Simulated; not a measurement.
Reactions of FGeH$_{5}$Sn (`[F][SnH2][GeH3]`).

Calculated with an electronic-structure code (gas phase, PBE0-D4/def2-TZVP geometries, no zero-point term in ΔE). CCSD(T)/CBS adds triple-zeta CCSD(T) − MP2 to the extrapolated MP2 energy (def2 sets, frozen cores). This one scheme is used for every species, atoms too. No spin–orbit coupling; open shells (•) take unrestricted orbitals. Spin–orbit coupling would lower the free atoms: a little for F. Elements past krypton have def2 core potentials. Bonds to Ga, Ge, Sn are less sure, by a few kJ/mol each and by 10 to 20 or more in all where they break to atoms, as the def2 sets lack core-valence functions. Scalar relativity is left out up to krypton. One conformer a species, not always the lowest.

**Question.** Order these by ΔE at CCSD(T)/CBS, lowest first. (Best estimate.)
A. `[F][SnH2][GeH3]` + `[NH2][GaH][OH]` → `[OH][GaH][GeH3]` + `[NH2][SnH2][F]`
B. `[F][SnH2][GeH3]` → F• + `[GeH3][SnH2]`•
C. `[F][SnH2][GeH3]` + H₂ → `[F][SnH3]` + GeH₄
D. `[F][SnH2][GeH3]` + CH₃OH → `C[O][SnH2][F]` + GeH₄
E. `[F][SnH2][GeH3]` + `CC(C)O[SiH](F)F` → `CC(C)[O][SnH2][F]` + `F[SiH](F)[GeH3]`
F. `[F][SnH2][GeH3]` → `[GeH3]`• + `[F][SnH2]`•
G. `[F][SnH2][GeH3]` + `C=CCCO` → `C=C[CH2][SnH2][F]` + `O[CH2][GeH3]`
H. `[F][SnH2][GeH3]` + `[CH3][SnH2][N]=C=O` → `[CH3][SnH2][GeH3]` + `O=C=[N][SnH2][F]`

**Answer.** H (+4.0 kJ/mol), D (+18.3 kJ/mol), C (+31.3 kJ/mol), A (+44.4 kJ/mol), G (+52.5 kJ/mol), E (+132.8 kJ/mol), F (+293.7 kJ/mol), B (+503.2 kJ/mol).

Largest T1 diagnostic: 0.017, for `[F][SnH2]`•.

Wall times of runs on species here (2 to 15 atoms): PBE0-D4/def2-TZVP relaxation (21 runs), 0.15 to 78 s each on 2 to 4 threads, plus one NVIDIA H100 GPU for 3 of the runs; PBE0-D4/def2-TZVP vibrational analysis (17 runs), 0.15 s to 3.5 min each on 2 to 4 threads, plus one NVIDIA H100 GPU for one of the runs. They ran on various AMD EPYC, Arm Neoverse and Intel Xeon processors (where recorded). Some hosts and some GPUs were shared, and the program was a development build.
